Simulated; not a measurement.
Bonds to the group Y in Y-Bi(OH)2. Isolated molecules, 0 K electronic values unless said otherwise. Each species was relaxed from one start; no search for lower structures was made at this level. In the def2 sets, heavy atoms carry core potentials. Strings in code marks are SMILES.

Method: PBE-D3(BJ)/def2-TZVP // PBE0-D3(BJ)/def2-SVP.

| species | vertical ionisation energy (Delta-SCF) (eV) | HOMO–LUMO gap (eV) |
|---|---|---|
| group removed as a radical (`[OH][Bi][OH]` (H–O–Bi–O torsion -74°, O–Bi–O–H torsion -22°)) | – | – |
| Y = methyl (`[CH3][Bi]([OH])[OH]` (O–Bi–O–H torsion 65°, O–Bi–O–H torsion -65°)) | 9.33 | 4.92 |
| Y = isopropyl (`C[CH](C)[Bi]([OH])[OH]`) | 8.49 | 4.21 |
| Y = n-butyl (`C([CH2][Bi]([OH])[OH])CC`) | 8.65 | 4.53 |
| Y = vinyl (`C=[CH][Bi]([OH])[OH]`) | 9.08 | 4.15 |
| Y = 2,2,2-trifluoroethyl (`[OH][Bi]([OH])[CH2]C(F)(F)F`) | 9.34 | 4.47 |
| Y = cyclopentyl (`[OH][Bi]([OH])[CH]1CCCC1`) | 8.52 | 4.37 |
| Y = but-3-enyl | 8.47 | 4.41 |
